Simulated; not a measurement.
The radon ion Rn+, 85 electrons, occupied as [Hg] 6p5.

Method: Dirac Kohn-Sham, PW91, spin-unpolarised, spherical densities, finite nucleus; open shells fill j = l - 1/2 first; Fermi nuclear charge, rms radius 5.6915 fm; computed with a radial shooting solver on a logarithmic mesh with Libxc functionals.

Energy parts (eV):
total: -642560.38
kinetic: 761159.56
electron-nucleus: -1636129.54
Hartree: 244003.29
exchange-correlation: -11593.69

Orbitals (lengths in bohr, moments of r in powers of bohr; <r^-3> diverges for s and p1/2; r(90%) holds 90 % of the orbital's charge):
| orbital | occ. | eigenvalue (eV) | <1/r> | r(90%) | <r^-3> | <r^4> | small-component weight |
|---|---|---|---|---|---|---|---|
| 1s1/2 | 2 | -98371.60 | 109.2 | 0.0277 | - | 2.787e-07 | 1.09e-01 |
| 2s1/2 | 2 | -17904.77 | 27.24 | 0.0985 | - | 0.00003908 | 2.53e-02 |
| 2p1/2 | 2 | -17237.62 | 27.21 | 0.0857 | - | 0.00002274 | 2.55e-02 |
| 2p3/2 | 4 | -14486.52 | 21.08 | 0.0982 | 27710 | 0.00003891 | 2.21e-02 |
| 3s1/2 | 2 | -4397.249 | 9.968 | 0.240 | - | 0.001400 | 8.60e-03 |
| 3p1/2 | 2 | -4092.175 | 9.882 | 0.231 | - | 0.001201 | 8.56e-03 |
| 3p3/2 | 4 | -3469.977 | 8.274 | 0.255 | 6675 | 0.001779 | 7.57e-03 |
| 3d3/2 | 4 | -2970.794 | 8.176 | 0.229 | 1179 | 0.001149 | 7.46e-03 |
| 3d5/2 | 6 | -2840.513 | 7.830 | 0.236 | 940.7 | 0.001290 | 7.20e-03 |
| 4s1/2 | 2 | -1054.868 | 4.253 | 0.511 | - | 0.02968 | 3.03e-03 |
| 4p1/2 | 2 | -919.9596 | 4.145 | 0.517 | - | 0.03081 | 2.93e-03 |
| 4p3/2 | 4 | -763.5455 | 3.590 | 0.567 | 1690 | 0.04453 | 2.55e-03 |
| 4d3/2 | 4 | -544.2545 | 3.401 | 0.583 | 274.7 | 0.04927 | 2.34e-03 |
| 4d5/2 | 6 | -515.1116 | 3.279 | 0.599 | 213.8 | 0.05480 | 2.25e-03 |
| 4f5/2 | 6 | -228.8663 | 2.975 | 0.635 | 49.66 | 0.07011 | 1.90e-03 |
| 4f7/2 | 8 | -221.8234 | 2.929 | 0.644 | 46.84 | 0.07407 | 1.86e-03 |
| 5s1/2 | 2 | -209.7413 | 1.821 | 1.09 | - | 0.6240 | 8.83e-04 |
| 5p1/2 | 2 | -160.7834 | 1.705 | 1.16 | - | 0.7961 | 7.94e-04 |
| 5p3/2 | 4 | -128.0609 | 1.502 | 1.28 | 350.2 | 1.186 | 6.70e-04 |
| 5d3/2 | 4 | -57.7518 | 1.249 | 1.56 | 42.64 | 2.596 | 4.82e-04 |
| 5d5/2 | 6 | -53.3240 | 1.204 | 1.62 | 32.55 | 2.971 | 4.55e-04 |
| 6s1/2 | 2 | -30.4682 | 0.7082 | 2.65 | - | 21.47 | 1.73e-04 |
| 6p1/2 | 2 | -18.7529 | 0.5993 | 3.15 | - | 42.72 | 1.24e-04 |
| 6p3/2 | 3 | -14.8062 | 0.5207 | 3.58 | 40.39 | 71.52 | 9.58e-05 |

The highest occupied level is 6p3/2 at -14.806 eV. Summed over all electrons, <r^2> = 64.54 bohr^2, which gives a Langevin (diamagnetic) susceptibility term of -51.1 x 10^-6 cm^3/mol. For comparison, the ionisation energy in NIST's Atomic Spectra Database is 19.0 eV (theoretical). In exact Kohn-Sham theory the highest level is minus the ionisation energy, but local and semilocal functionals leave it too shallow, through self-interaction and a potential that decays too fast; potentials with the right tail come closer. The electron density at the nucleus is 3.76e+06 e/bohr^3.

Beside tabulated values, note that spin-unpolarised runs miss the spin-polarisation part of the exchange energy of open shells.

Timing: the calculation behind this took 0.16 s of wall time on one thread (processor not recorded).
